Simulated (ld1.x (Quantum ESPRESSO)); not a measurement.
## Building the PAW potential for hafnium (Hf) (PBE, scalar-relativistic).

ld1.x (Quantum ESPRESSO) 7.5 was run on this input:

```
&input
   title='Hf', zed=72., rel=1, dft='PBE', iswitch=3,
   config='[Xe] 4f14 5d2 6s2 6p0',
   nld=3, rlderiv=3.50, eminld=-2.0, emaxld=5.0, deld=0.02
 /
 &inputp
   pseudotype=3, lpaw=.true., tm=.true., lloc=-1, rcloc=2.05,
   nlcc=.false.,
   which_augfun='PSQ', rmatch_augfun=1.60,
   file_pseudopw='Hf.UPF', file_wfcaegen='ae.wfc', file_wfcncgen='nc.wfc', file_beta='beta', file_chi='chi', file_wfcusgen='us.wfc'
 /
6
6S  1  0   2.00   0.00  2.80  3.20  0.0
6S  1  0   0.00   2.80  2.80  3.20  0.0
6P  2  1   0.00   0.00  2.40  3.20  0.0
6P  2  1   0.00   0.25  2.40  3.20  0.0
5D  3  2   2.00   0.00  2.00  2.75  0.0
5D  3  2   0.00   3.55  2.00  2.75  0.0
 &test
   configts(1)='5d2 6s2 6p0'
 /
```

Command:

```bash
ld1.x < Hf.in > Hf.out
```

Output (shortened: banner, matrices, multipoles, cross overlaps and the repeated all-electron block are left out):

```
Program LD1 v.7.5
     --------------------------- All-electron run ----------------------------

     Hf
     scalar relativistic calculation

     atomic number is 72.00
     dft =PBE   lsd =0 sic =0 latt =0  beta=0.20 tr2=1.0E-14
     Exchange-correlation= PBE
                           (   1   4   3   4   0   0   0)
     mesh =1271 r(mesh) =  99.31870 a.u. xmin = -7.00 dx = 0.01250
     1 Ry =  13.60569312 eV, c = 137.03599908

     n l     nl                  e(Ry)          e(Ha)          e(eV)
     1 0     1S 1( 2.00)     -4798.6110     -2399.3055    -65288.4286
     2 0     2S 1( 2.00)      -820.6457      -410.3228    -11165.4529
     2 1     2P 1( 6.00)      -720.5158      -360.2579     -9803.1172
     3 0     3S 1( 2.00)      -186.9869       -93.4935     -2544.0869
     3 1     3P 1( 6.00)      -157.0786       -78.5393     -2137.1631
     4 0     4S 1( 2.00)       -37.6716       -18.8358      -512.5485
     4 1     4P 1( 6.00)       -27.8617       -13.9309      -379.0778
     3 2     3D 1(10.00)      -121.7032       -60.8516     -1655.8558
     5 0     5S 1( 2.00)        -4.9256        -2.4628       -67.0155
     5 1     5P 1( 6.00)        -2.6146        -1.3073       -35.5735
     4 2     4D 1(10.00)       -15.1900        -7.5950      -206.6705
     4 3     4F 1(14.00)        -1.2373        -0.6187       -16.8347
     5 2     5D 1( 2.00)        -0.1976        -0.0988        -2.6887
     6 0     6S 1( 2.00)        -0.3754        -0.1877        -5.1082
     6 1     6P 1( 0.00)        -0.1026        -0.0513        -1.3962

     final scf error:  9.5E-15 reached in  28 iterations

     Etot =  -30156.442974 Ry,  -15078.221487 Ha, -410299.308785 eV

     Ekin =   33046.727666 Ry,   16523.363833 Ha,  449623.635342 eV
     Encl =  -74400.522534 Ry,  -37200.261267 Ha,-1012270.677782 eV
     Eh   =   11812.508265 Ry,    5906.254132 Ha,  160717.362466 eV
     Exc  =    -615.156371 Ry,    -307.578186 Ha,   -8369.628810 eV

     normalization and overlap integrals

     s(1S/1S) =  1.000000  <r> =   0.0190  <r2> =    0.0005  r(max) =   0.0120
     s(2S/2S) =  1.000000  <r> =   0.0804  <r2> =    0.0076  r(max) =   0.0679
     s(2P/2P) =  1.000000  <r> =   0.0717  <r2> =    0.0063  r(max) =   0.0556
     s(3S/3S) =  1.000000  <r> =   0.2086  <r2> =    0.0498  r(max) =   0.1917
     s(3P/3P) =  1.000000  <r> =   0.2085  <r2> =    0.0504  r(max) =   0.1893
     s(4S/4S) =  1.000000  <r> =   0.4682  <r2> =    0.2475  r(max) =   0.4375
     s(4P/4P) =  1.000000  <r> =   0.4976  <r2> =    0.2818  r(max) =   0.4599
     s(3D/3D) =  1.000000  <r> =   0.1890  <r2> =    0.0419  r(max) =   0.1550
     s(5S/5S) =  1.000000  <r> =   1.1348  <r2> =    1.4495  r(max) =   1.0109
     s(5P/5P) =  1.000000  <r> =   1.3423  <r2> =    2.0507  r(max) =   1.1599
     s(4D/4D) =  1.000000  <r> =   0.5352  <r2> =    0.3323  r(max) =   0.4716
     s(4F/4F) =  1.000000  <r> =   0.6773  <r2> =    0.5953  r(max) =   0.4542
     s(5D/5D) =  1.000000  <r> =   2.5139  <r2> =    7.9530  r(max) =   1.6876
     s(6S/6S) =  1.000000  <r> =   3.4500  <r2> =   13.5887  r(max) =   2.8888
     s(6P/6P) =  1.000000  <r> =   5.1293  <r2> =   30.7367  r(max) =   4.0484

     ------------------------ End of All-electron run ------------------------

     --------------------- Generating PAW atomic setup --------------------

      Generating local potential from pseudized AE potential:
      Matching radius rcloc =   2.0500

      Local pseudo, rcloc= 2.061 Estimated cut-off energy=     5.89 Ry

      Computing core charge for PAW:

       r > 1.96 : true rho core
       r < 1.96 : rho core = a sin(br)/r    a=   2.75  b=   1.38

      Integrated core pseudo-charge :   4.97
      Wfc-us  6S rcutus= 3.233  Estimated cut-off energy=     4.42 Ry
      Wfc-us  6S rcutus= 3.233  Estimated cut-off energy=    10.92 Ry
      Wfc-us  6P rcutus= 3.233  Estimated cut-off energy=     6.82 Ry
      Wfc-us  6P rcutus= 3.233  Estimated cut-off energy=     7.26 Ry
      Wfc-us  5D rcutus= 2.782  Estimated cut-off energy=    14.85 Ry
      Wfc-us  5D rcutus= 2.782  Estimated cut-off energy=    15.46 Ry

     Required augmentation: PSQ   radius:    1.600000

     Q pseudized with Bessel functions
     Expected ecutrho=     161.2141 due to l1=  2   l2=  2

     Estimated PAW energy = -617.901354 Ryd

     ------------------- End of pseudopotential generation -------------------

     Computing logarithmic derivative in   3.50645
     Computing logarithmic derivative in   3.50645
     Computing the partial wave expansion
     R is outside the sphere for l=    0 j= 0.00
     R is outside the sphere for l=    0 j= 0.00
     R is outside the sphere for l=    1 j= 0.00
     R is outside the sphere for l=    1 j= 0.00
     R is outside the sphere for l=    2 j= 0.00
     R is outside the sphere for l=    2 j= 0.00

     ---------------------- Testing the pseudopotential ----------------------

     Hf
     scalar relativistic calculation

     atomic number is 72.00   valence charge is  4.00
     dft = SLA  PW   PBX  PBC   lsd =0 sic =0 latt =0  beta=0.20 tr2=1.0E-14
     mesh =1271 r(mesh) =  99.31870 xmin = -7.00 dx = 0.01250

     n l     nl             e AE (Ry)        e PS (Ry)    De AE-PS (Ry)
     3 2     5D   1( 2.00)       -0.19761       -0.19763        0.00001
     1 0     6S   1( 2.00)       -0.37544       -0.37539       -0.00005
     2 1     6P   1( 0.00)       -0.10262       -0.10255       -0.00007

     eps = 6.7E-15  iter = 36

     Etot =  -30156.442974 Ry,  -15078.221487 Ha, -410299.308785 eV
     Etotps =  -617.901098 Ry,    -308.950549 Ha,   -8406.972721 eV

     Ekin =      18.628570 Ry,       9.314285 Ha,     253.454606 eV
     Encl =     -26.246904 Ry,     -13.123452 Ha,    -357.107324 eV
     Ehrt =       4.872737 Ry,       2.436369 Ha,      66.296968 eV
     Ecxc =    -615.155501 Ry,    -307.577751 Ha,   -8369.616971 eV

     ---------------------- End of pseudopotential test ----------------------
```

Note: ghost states, extra bound levels that the all-electron valence spectrum of the same l lacks: s at -54.5 eV, p at -8.3 eV. A true bound ghost makes a file unfit for plane-wave use.

Generation and configuration tests took about 2.6 s on one core of a shared server CPU.

Transferability test of the new file with ld1.x, input:

```
&input
   title='Hf', zed=72., rel=1, dft='PBE', iswitch=2,
   config='[Xe] 4f14 5d2 6s2 6p0'
 /
 &test
   file_pseudo='Hf.UPF', nconf=8,
   configts(1)='5d2 6s2 6p0',
   configts(2)='5d2 6s1 6p0',
   configts(3)='5d2 6s0 6p0',
   configts(4)='5d1 6s0 6p0',
   configts(5)='5d2 6s1 6p1',
   configts(6)='5d2 6s0 6p2',
   configts(7)='5d1 6s2 6p0',
   configts(8)='5d3 6s1 6p0'
 /
```

```bash
ld1.x < Hf.test.in > Hf.test.out
```

Pseudopotential blocks of its output, shortened (energy terms left out):

```
     ---------------------- Testing the pseudopotential ----------------------

     n l     nl             e AE (Ry)        e PS (Ry)    De AE-PS (Ry)
     3 2     5D   1( 2.00)       -0.19761       -0.19763        0.00001
     1 0     6S   1( 2.00)       -0.37544       -0.37539       -0.00005
     2 1     6P   1( 0.00)       -0.10262       -0.10255       -0.00007

     eps = 9.4E-15  iter = 40

     Etot =  -30156.442974 Ry,  -15078.221487 Ha, -410299.308785 eV
     Etotps =  -617.901098 Ry,    -308.950549 Ha,   -8406.972721 eV

     ---------------------- End of pseudopotential test ----------------------
```

The test run then stopped with an error in new_paw_hamiltonian: “negative rho”.
